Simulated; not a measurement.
Reactions of CH$_{6}$OSeSi, SMILES `C[Se][SiH2]O`.

Program: an electronic-structure code. Geometries: PBE0-D4/def2-TZVP. ΔE: electronic, gas phase. CCSD(T)/CBS adds triple-zeta CCSD(T) − MP2 to the extrapolated MP2 energy (def2 sets, frozen cores). This one scheme is used for every species, atoms too. DFT in def2-TZVPP. Open shells (•) are unrestricted, without spin–orbit coupling. Spin–orbit coupling would lower the free atoms: a little for C, O, Si; clearly for Se. For Ga, Ge, Se outer-core shells are correlated without core-valence functions, so the limit isn't a true one: a few kJ/mol of doubt a bond, and 10 to 20 or more in all where bonds break to atoms. Scalar relativity is left out up to krypton. Each species was taken in one conformer, which may not be the lowest.

```csv
reaction,B2PLYP (kJ/mol)
`C[Se][SiH2]O` + `CBF` → `C[Se]B(C)F` + silanol,-4
`C[Se][SiH2]O` + H₂S → `C[Se][SiH2]S` + H₂O,31
`C[Se][SiH2]O` → C• + 6 H• + O• + Se• + Si•,3389
`C[Se][SiH2]O` + `[NH2][GeH2][OH]` → `O[SiH2][NH][GeH2][OH]` + `C[SeH]`,-24
`C[Se][SiH2]O` → `OC[SiH2][SeH]`,159
`C[Se][SiH2]O` + SiH₄ → `O[SiH2][Se][SiH3]` + CH₄,-120
`C[Se][SiH2]O` + H₂ → `C[SeH]` + silanol,40
`C[Se][SiH2]O` + `[CH3][GaH][NH2]` → `C[NH][GaH][CH3]` + `O[SiH2][SeH]`,30
`C[Se][SiH2]O` → `O[SiH]` + `C[SeH]`,239
`C[Se][SiH2]O` + `[CH3][GaH2]` → `[CH3][GaH][Se]C` + silanol,-54
```

Q: Give the CCSD(T)/CBS values in the same order. (Best estimate.)

A: the program gave: -4, 23, 3452, -22, 159, -125, 50, 32, 251, -54 kJ/mol.

Largest T1 diagnostic: 0.016, for `O[SiH]`.

Wall times of runs on species here (2 to 12 atoms): PBE0-D4/def2-TZVPP single point (21 runs), 0.05 to 6 s each on 2 to 4 threads, plus one NVIDIA H100 GPU for one of the runs; PBE0-D4/def2-TZVP vibrational analysis (17 runs), 0.15 s to 5.4 min each on 2 to 4 threads. They ran on various AMD EPYC, Arm Neoverse and Intel Xeon processors (where recorded). Some hosts and some GPUs were shared, and the program was a development build.
